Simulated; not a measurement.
Species: the ruthenium ion Ru2+. Configuration: [Ar] 3d10 4s2 4p4 4d6 5s2 (not the ground configuration). Method: scalar-relativistic Kohn-Sham, PW91, spin-unpolarised, spherical densities, finite nucleus; Fermi nuclear charge, rms radius 4.4809 fm; computed with a radial shooting solver on a logarithmic mesh with Libxc functionals.

Radial electron density D(r) = 4 pi r^2 rho(r):

```
   r/bohr * D(r) (the largest magnitude, 69.4, reaches the edge; | marks zero)
 0.001315 |*
 0.001518 | *
 0.001754 | *
 0.002025 |  *
 0.002339 |  *
 0.002701 |   *
 0.003119 |     *
 0.003603 |      *
 0.004161 |        *
 0.004805 |          *
 0.005505 |            *
 0.006358 |               *
 0.007342 |                  *
  0.00848 |                      *
 0.009793 |                          *
  0.01131 |                              *
  0.01306 |                                  *
  0.01508 |                                      *
  0.01742 |                                         *
  0.02012 |                                           *
  0.02324 |                                           *
  0.02683 |                                           *
  0.03099 |                                         *
  0.03579 |                                       *
  0.04133 |                                     *
  0.04774 |                                     *
  0.05513 |                                      *
  0.06367 |                                         *
  0.07353 |                                              *
  0.08492 |                                                   *
  0.09807 |                                                      *
   0.1124 |                                                      *
   0.1298 |                                                  *
   0.1499 |                                            *
   0.1731 |                                      *
   0.1999 |                                   *
   0.2308 |                                    *
   0.2666 |                                       *
   0.3079 |                                          *
   0.3556 |                                         *
   0.4106 |                                  *
   0.4742 |                         *
   0.5477 |                 *
   0.6325 |           *
   0.7305 |         *
   0.8436 |         *
   0.9743 |         *
    1.125 |        *
    1.299 |      *
    1.501 |    *
    1.733 |   *
    2.002 | *
    2.293 | *
    2.648 |*
    3.058 |*
    3.532 *
    4.079 *
    4.711 *
    5.441 *
    6.283 *
    7.257 *
```

D(r) has 4 maxima, at r = 0.0234, 0.104, 0.318, 0.914 bohr, and minima at 0.0470, 0.206, 0.779 bohr, inside which lie 2.03, 11.14, 29.44 electrons.

Cost: the run behind this took 0.16 s of wall time on one thread (processor not recorded).
